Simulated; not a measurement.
The gradient vanishes at this geometry of SiCCl2 (point group Cs).

```xyz
4

Si    -0.4204    -0.5471    -1.0297
C     -0.3033    -0.3950     0.8460
Cl     1.5351    -0.4303     0.0922
Cl    -0.8115     1.3725     0.0916
```
Charge 0, spin multiplicity 1.

### Question
A frequency calculation with PBE0-D3(BJ)/def2-TZVP, restricted as run follows. What does it show?

### Answer
Minimum. Modes (cm⁻¹): 170, 226, 374, 397, 473, 753. The finite-difference Hessian keeps the D3 coordination weights fixed. Another start of this set ends 17.0 kcal/mol lower at this level (planar, 4 bonds (1 C with 3 neighbours, 1 Cl with 1 neighbour, 1 Cl with 2 neighbours, 1 Si with 2 neighbours); Cs).
